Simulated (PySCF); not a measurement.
Static response to an electric field

Compound: B(SMe2)F3, C2H6BF3S.
Cartesian coordinates in Å at the PBE0-D3(BJ)/def2-SVP level; atoms count from 1:
```
atom  x, y, z in Å
B1     0.5075    0.6482   -1.5910
S2     0.4075    0.6409    0.5706
C3     0.9400   -1.0560    0.8478
C4    -1.3762    0.4940    0.7579
H5     0.4157   -1.7227    0.1500
H6     0.7621   -1.3459    1.8918
H7     2.0170   -1.0794    0.6346
H8    -1.7573   -0.2636    0.0598
H9    -1.6311    0.2457    1.7967
H10   -1.7964    1.4744    0.4974
F11    1.8374    0.5592   -1.8009
F12   -0.0904    1.8193   -1.8930
F13   -0.2052   -0.4660   -1.8995
```

Level: CAM-B3LYP/def2-SVPD (PySCF), static field, nuclei fixed, core orbitals frozen in the response. The polarisability tensor in these axes (au):

```
x   63.24 -4.24 -2.47
y   -4.24 59.40 -3.75
z   -2.47 -3.75 63.56
```

Problem. Diagonalise the tensor; give its mean and Δα, where Δα² is half the sum of the squared differences of the eigenvalues.

Solution. Principal values 54.45, 65.76 and 65.98 au; mean 62.06 au = 9.20 Å³ = 10.23 × 10⁻⁴⁰ C²·m²/J; Δα = 11.42 au (18 % of the mean).

Problem. What is the dipole moment, and where does it point?

Solution. (-1.38, -1.75, 4.53) D, 5.05 D in size, pointing from the negative to the positive side. Measured along this direction, the outermost atoms are F11 and F12 at the negative end and H9 and H6 at the positive end.

Problem. Sum over states: ᾱ = Σ f/ω², ω in Eh. What share falls to these 10 lowest TDDFT singlets (eV, f)? 6.86, 0.0032; 7.49, 0.0371; 7.81, 0.0210; 8.67, 0.0762; 8.73, 0.0272; 8.97, 0.0253; 9.04, 0.0669; 9.16, 0.1686; 9.27, 0.0401; 9.42, 0.0331.

Solution. They add up to 4.75 au, 7.7 % of the 62.06 au; the largest single term is 1.49 au, from the state at 9.16 eV. Terms in order: 0.05, 0.49, 0.26, 0.75, 0.26, 0.23, 0.61, 1.49, 0.35, 0.28 au. Higher excitations give the rest. The strengths listed sum to 0.499.

Problem. How large is μ²/3kT at 400 K beside α?

Solution. In Gaussian units μ²/3kT = 154.14 Å³ against 9.20 Å³, a ratio of 16.76; the Debye molar polarisation (4π/3)N_A(α + μ²/3kT) is 412.0 cm³/mol, leaving out the vibrational part.

Problem. What depolarisation ratio follows for Rayleigh scattering of linearly polarised light, taking the static tensor?

Solution. ρ = 3Δα²/(45ᾱ² + 4Δα²) = 391.0/(173341 + 521.3) = 0.00225.

Isolated species at its PBE0-D3(BJ)/def2-SVP geometry, gas phase.

Timing: the TDDFT CAM-B3LYP/def2-SVPD run behind this (13 atoms in its input) took 58 s on one thread of Arm Neoverse V1, with a peak memory of 0.95 GiB. The host was shared, so the time is rough.
